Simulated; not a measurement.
Two isomers of C3H9Sb: A = `CC[CH2][SbH2]`, B = `C[CH](C)[SbH2]`.

Isolated molecules relaxed with PBE0-D4/def2-TZVP; ΔE leaves out vibrations. CBS: MP2 limit from def2 TZ/QZ plus the TZ coupled-cluster correction, frozen cores. Functionals use def2-TZVPP. B3LYP here is the variant with VWN-RPA as its local correlation; programs differ in this. Elements past krypton have def2 core potentials. For Sb outer-core shells are correlated without core-valence functions, which leaves a few kJ/mol of doubt a bond. One conformer a species, not always the lowest.

Question: Which isomer does CCSD(T)/CBS put lower? Give the gap. (An estimate is asked.)

Answer: The calculation gave: A, by 1.6 kJ/mol. So small a gap doesn't settle the order.

Question: Give E(B) − E(A) in kJ/mol with PBE-D4, B3LYP, r2SCAN-D4, PBE0-D4, MP2/def2-TZVPP, HF/def2-TZVPP, CCSD/def2-TZVPP. (An estimate is asked.)

Answer: the program gave: PBE-D4 1.7, B3LYP 6.0, r2SCAN-D4 2.4, PBE0-D4 2.7, MP2/def2-TZVPP -0.3, HF/def2-TZVPP 8.9, CCSD/def2-TZVPP 2.9. None reverses the order clearly.

Largest T1 diagnostic: 0.012.

The D4 term adds −4.0 kJ/mol with B3LYP and −2.0 kJ/mol with PBE0; it sums over pairs of atoms, weighted by their polarisabilities, and B3LYP, whose exchange is more repulsive, gets the larger term. In def2-TZVPP, CCSD(T) changes the Hartree–Fock value by −7.2 kJ/mol (the triples alone add −1.2 kJ/mol) and MP2 changes it by −9.2 kJ/mol.

Wall times of runs on species here (13 atoms): PBE-D4/def2-TZVPP single point (2 runs), 1.6 to 3.3 s each; r2SCAN-D4/def2-TZVPP single point (2 runs), 2.5 to 5.5 s each; PBE0-D4/def2-TZVP relaxation (2 runs), 11 to 28 s each; CCSD(T)/def2-TZVPP single point (2 runs), 1.8 to 3.1 min each. They ran on 4 threads of Intel Xeon Platinum 8259CL (where recorded). Some hosts were shared with other jobs. The program was a development build.
